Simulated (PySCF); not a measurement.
This PySCF input asks for the NMR shieldings of SMILES O=C(Cl)c1sccc1Br, C5H2BrClOS; the geometry comes from GFN2-xTB.

```python
import basis_set_exchange as bse
import numpy as np
from pyscf import gto, dft
from pyscf.prop import nmr

atoms = """
O     2.829020    0.634736    0.247913
C     2.084759   -0.258730   -0.001922
Cl    2.720856   -1.876466   -0.391711
C     0.648074   -0.229561   -0.040245
S    -0.303757   -1.624041   -0.426178
C    -1.748759   -0.729624   -0.245106
C    -1.534408    0.572161    0.094669
C    -0.163024    0.863282    0.212707
Br    0.475017    2.563682    0.667186
H    -2.693775   -1.212691   -0.398483
H    -2.308578    1.299921    0.255206
"""
names = dict.fromkeys(["O", "C", "Cl", "S", "Br", "H"], "pcSseg-1")
basis = {el: gto.basis.parse(bse.get_basis(n, elements=[el], fmt="nwchem")) for el, n in names.items()}
mol = gto.M(atom=atoms, basis=basis, charge=0, verbose=0)
mf = dft.RKS(mol, xc="PBE0")
mf.grids.level = 2
mf.grids.alignment = dft.numint.BLKSIZE   # the property module wants whole blocks of grid points
mf.conv_tol = 1e-9
mf.kernel()

calc = nmr.RKS(mf)   # GIAO
C = mf.mo_coeff
Co = C[:, mf.mo_occ > 0]
resp = mf.gen_response(singlet=True, hermi=2)
def vind(x):   # induced exchange potential for any number of trial vectors
    d = np.einsum("pi,xij,qj->xpq", C, 2 * x.reshape(-1, C.shape[1], Co.shape[1]), Co, optimize=True)
    return np.einsum("xpq,pi,qj->xij", resp(d - d.transpose(0, 2, 1)), C, Co, optimize=True).ravel()
mo1, _ = nmr.rhf.solve_mo1(calc, with_cphf=vind)
sigma = calc.kernel(mo1)
for i, s in enumerate(sigma):   # ppm
    print("%2d %-2s %9.2f" % (i, mol.atom_pure_symbol(i), np.trace(s) / 3))
```

Task: What does it print?

Result: 
```
 0 O    -212.53
 1 C      22.39
 2 Cl    491.99
 3 C      45.35
 4 S     235.59
 5 C      41.75
 6 C      47.86
 7 C      40.45
 8 Br   1972.64
 9 H      24.14
10 H      24.44
```

These numbers come from an equivalent density-fitted implementation of the same equations, which agrees with the script to about 0.01 ppm for H and up to a few tenths of a ppm for heavy atoms, so last digits may differ.

Relativistic effects, spin–orbit coupling among them, are left out; they matter for Br and for the light atoms bonded to it.

Size and cost of the density-fitted run: 201 basis functions, 29 s wall time on 1 thread of an x86-64 server CPU, shared host.
